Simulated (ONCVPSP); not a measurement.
## Configuration tests for francium (Fr) (ONCV)

ONCVPSP 4.0.1 input, shortened (lines: element, Z, core and valence counts, functional; n l f; lmax; l rc ep ncon nbas qcut; lloc lpopt rc5 dvloc0; l nproj debl; icmod fcfact rcfact), PBE, scalar-relativistic:

```
  Fr 87.00   13    3        4      upf
    1    0    2.00
    2    0    2.00
    2    1    6.00
    3    0    2.00
    3    1    6.00
    3    2   10.00
    4    0    2.00
    4    1    6.00
    4    2   10.00
    4    3   14.00
    5    0    2.00
    5    1    6.00
    5    2   10.00
    6    0    2.00
    6    1    6.00
    7    0    1.00
    2
    0    2.72    0.00    3    6    5.10
    1    3.24    0.00    5    8    5.50
    2    2.56    0.34    4    7    3.40
    4    5    2.20    0.00
    0    2    0.80
    1    1    0.40
    2    1    0.70
    0    0.00    0.00
```

Energies are relative to the spin-unpolarised reference configuration 6s2 6p6 7s1; without spin polarisation the order of configurations can differ from experiment.

| valence configuration | charge | ΔE all-electron (eV) | error AE − PS (meV) |
| --- | --- | --- | --- |
| 6s2 6p6 7s0.5 | +0.5 | 1.534 | 0.0 |
| 6s2 6p6 7s0 7p1 | 0 | 1.607 | +7.7 |
| 6s2 6p5 7s1 | +1 | 16.277 | -11 |

Task: What are ΔE and the potential's error for 6s2 6p6 7s0?

Result: ΔE = 4.035 eV all-electron; the error (AE − PS) is +0.3 meV.

Levels in the configuration 6s2 6p6 7s0.5:

```tsv
level	all-electron (eV)	pseudo (eV)
6s	-30.937	-30.936
6p	-14.661	-14.660
7s	-4.006	-4.005
```

Note: no bound ghost flagged; GHOST(+) flagged for s at 80.3 eV.

The ONCVPSP run behind this took 5 s on one thread (processor not recorded).
